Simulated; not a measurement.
The numbers below are computed, except where a source is named.
Mg6+, 6 electrons, occupied as [He] 2s2 2p2.

Code: a radial shooting solver on a logarithmic mesh with Libxc functionals. Model: scalar-relativistic Kohn-Sham, r2SCAN, spin-polarised, spherical densities, finite nucleus; open shells are filled with parallel spins first; meta-GGA in the generalised Kohn-Sham scheme; Fermi nuclear charge, rms radius 3.057 fm.

Energy parts (Ry):
total: -360.84748
kinetic: 361.69563
electron-nucleus: -787.95146
Hartree: 89.16977
exchange-correlation: -23.76142

Orbitals (lengths in bohr, moments of r in powers of bohr; r(max) is where P^2 peaks):
orbital	occ.	eigenvalue (Ry)	r(max)	<r^4>
1s up	1	-107.8942	0.08508	0.001356
1s down	1	-107.5155	0.08495	0.001324
2s up	1	-17.47824	0.5050	0.3122
2s down	1	-16.67549	0.5120	0.3395
2p up	2	-15.27183	0.4219	0.2583
2p down	0	-14.34237	0.4332	0.2926
3s up	0	-5.65887	1.495	12.92

The highest occupied level is 2p up at -207.78 eV. Spin moment in Bohr magnetons: 2. Summed over all electrons, <r^2> = 1.639 bohr^2, which gives a Langevin (diamagnetic) susceptibility term of -1.3 x 10^-6 cm^3/mol. The spin density at the nucleus is -0.040 e/bohr^3 (1s -3.082, 2s 3.042). The density falls to 0.001 e/bohr^3 at r = 1.65 bohr. For comparison, the ionisation energy in NIST's Atomic Spectra Database is 225.0 eV (semi-empirical). In exact Kohn-Sham theory the highest level is minus the ionisation energy, but local and semilocal functionals leave it too shallow, through self-interaction and a potential that decays too fast; potentials with the right tail come closer. The electron density at the nucleus is 1184 e/bohr^3 (large components only).

Time and hardware: the calculation behind this took 0.09 s of wall time on one thread (processor not recorded).
